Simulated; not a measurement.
Compare A (`C=C[SiH2]CN`) with its isomer B (`C=CCN[SiH3]`).

Gas-phase electronic energies from the program, PBE0-D4/def2-TZVP geometries. CBS: MP2 limit from def2 TZ/QZ plus the TZ coupled-cluster correction, frozen cores. DFT in def2-TZVPP. B3LYP here is the variant with VWN-RPA as its local correlation; programs differ in this. Each species was taken in one conformer, which may not be the lowest.

A:

```xyz
14

C    -1.6772    0.7841    1.7316
C    -0.4899    0.7205    1.1338
Si    0.2051   -0.8486    0.4102
C     0.4553   -0.6747   -1.4565
N     1.3714    0.3989   -1.8554
H    -2.3070   -0.0944    1.8436
H    -2.0733    1.7099    2.1407
H     0.0911    1.6403    1.0673
H     1.5422   -1.1240    1.0151
H    -0.7240   -1.9653    0.7503
H     0.8255   -1.6201   -1.8674
H    -0.5103   -0.5063   -1.9438
H     1.0164    1.2992   -1.5575
H     2.2748    0.2805   -1.4121
```

B:

```xyz
14

C    -0.029   -1.873   -1.792
C     0.397   -0.937   -0.956
C    -0.199   -0.676    0.391
N    -0.698    0.678    0.542
Si    0.200    1.953    1.261
H    -0.850   -2.533   -1.526
H     0.424   -2.020   -2.765
H     1.215   -0.280   -1.248
H     0.560   -0.842    1.166
H    -0.997   -1.403    0.584
H    -1.400    0.916   -0.141
H     0.646    1.515    2.611
H     1.430    2.369    0.518
H    -0.700    3.131    1.354
```

(1) Which is lower in electronic energy at CCSD(T)/CBS, and by how much? (Estimate.)

(2) Give E(B) − E(A) in kJ/mol with HF/def2-TZVPP, B3LYP, LDA (SPW92), BLYP-D4, B2PLYP, B3LYP-D4, PBE-D4. (Estimate.)

(3) Does the order hold for the free energy at 298.15 K (harmonic terms from PBE0-D4)? (Estimate.)

Largest T1 diagnostic: 0.011.

Results:

(1) Computed: B, by 37.8 kJ/mol.

(2) Computed: HF/def2-TZVPP -52.5, B3LYP -39.4, LDA (SPW92) -39.3, BLYP-D4 -35.7, B2PLYP -40.5, B3LYP-D4 -39.1, PBE-D4 -29.8. None reverses the order clearly.

(3) The program gave: Yes: G(B) − G(A) = -41.6 kJ/mol, for one conformer each. Modes under 60 cm⁻¹, often nearly free rotors, make the harmonic entropy too high.

From r2SCAN to r2SCAN0 (25 % exact exchange), in def2-TZVPP and without D4, E(B) − E(A) moves by −3.0 kJ/mol. At CCSD(T), def2-SVP lies −10.4 kJ/mol from the extrapolated value and def2-TZVPP −1.2 kJ/mol.

Wall-clock times of runs on species here (14 atoms): BLYP-D4/def2-TZVPP single point (2 runs), 2.9 to 3.5 s each; PBE-D4/def2-TZVPP single point (2 runs), 3.4 to 4.9 s each; B3LYP-D4/def2-TZVPP single point (2 runs), 7.5 to 8.5 s each; CCSD(T)/def2-SVP single point (2 runs), 9.5 to 11 s each; PBE0-D4/def2-TZVP vibrational analysis (2 runs), 4.2 to 6.5 min each; CCSD(T)/def2-TZVPP single point (2 runs), 5.4 to 6.9 min each. They ran on 4 threads (processor not recorded). The program was a development build.
